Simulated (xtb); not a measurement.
xtb input (GFN2-xTB):

```bash
xtb mol.xyz --gfn 2 --sp --chrg 0 --uhf 2
```
mol.xyz:
```
2

Ga    -0.00000000    -0.00000000    -0.40510264
F      0.00000000     0.00000000     1.39535353
```

End of the output:

```
         :::::::::::::::::::::::::::::::::::::::::::::::::::::
         ::                     SUMMARY                     ::
         :::::::::::::::::::::::::::::::::::::::::::::::::::::
         :: total energy              -5.767663293000 Eh    ::
         :: gradient norm              0.025857482713 Eh/a0 ::
         :: HOMO-LUMO gap              0.000000000000 eV    ::
         ::.................................................::
         :: SCC energy                -5.769722682950 Eh    ::
         :: -> isotropic ES            0.015756899042 Eh    ::
         :: -> anisotropic ES          0.000236543355 Eh    ::
         :: -> anisotropic XC         -0.000406019136 Eh    ::
         :: -> dispersion             -0.000335012648 Eh    ::
         :: repulsion energy           0.002059389950 Eh    ::
         :: add. restraining           0.000000000000 Eh    ::
         :: total charge               0.000000000004 e     ::
         :::::::::::::::::::::::::::::::::::::::::::::::::::::

           -------------------------------------------------
          |                Property Printout                |
           -------------------------------------------------

    * Orbital Energies and Occupations

         #    Occupation            Energy/Eh            Energy/eV
      -------------------------------------------------------------
         1        2.0000           -0.8585207             -23.3615
         2        2.0000           -0.5899034             -16.0521
         3        2.0000           -0.5545819             -15.0909
         4        2.0000           -0.5545819             -15.0909
         5        1.0000           -0.5046252             -13.7316
         6        0.5000           -0.2045589              -5.5663 (HOMO)
         7        0.5000           -0.2045589              -5.5663 (LUMO)
         8                         -0.1329941              -3.6190
         9                         -0.0743724              -2.0238
        10                         -0.0743724              -2.0238
        11                         -0.0145150              -0.3950
Note: The following floating-point exceptions are signalling: IEEE_DENORMAL
normal termination of xtb
        12                         -0.0145150              -0.3950
        13                          0.5954682              16.2035
      -------------------------------------------------------------
                  HL-Gap            0.0000000 Eh            0.0000 eV
             Fermi-level           -0.3669229 Eh           -9.9845 eV

     #   Z          covCN         q      C6AA      α(0)
     1  31 Ga       0.691     0.080   337.975    47.009
     2   9 F        0.691    -0.080    10.082     3.749

 Mol. C6AA /au·bohr⁶  :        439.500814
 Mol. C8AA /au·bohr⁸  :      42177.668994
 Mol. α(0) /au        :         50.757480

Wiberg/Mayer (AO) data.
largest (>0.10) Wiberg bond orders for each atom

 ---------------------------------------------------------------------------
     #   Z sym  total        # sym  WBO       # sym  WBO       # sym  WBO
 ---------------------------------------------------------------------------
     1  31 Ga   1.237 --     2 F    1.237
     2   9 F    1.237 --     1 Ga   1.237
 ---------------------------------------------------------------------------

Topologies differ in total number of bonds
Writing topology from bond orders to xtbtopo.mol

molecular dipole:
                 x           y           z       tot (Debye)
 q only:        0.000       0.000      -0.272
   full:        0.000       0.000      -0.494       1.255
molecular quadrupole (traceless):
                xx          xy          yy          xz          yz          zz
 q only:        0.255       0.000       0.255       0.000       0.000      -0.510
  q+dip:        0.282       0.000       0.282      -0.000       0.000      -0.564
   full:        0.314       0.000       0.314      -0.000       0.000      -0.629

           -------------------------------------------------
          | TOTAL ENERGY               -5.767663293000 Eh   |
          | GRADIENT NORM               0.025857482713 Eh/α |
          | HOMO-LUMO GAP               0.000000000000 eV   |
           -------------------------------------------------

------------------------------------------------------------------------
------------------------------------------------------------------------
 total:
 SCF:
```
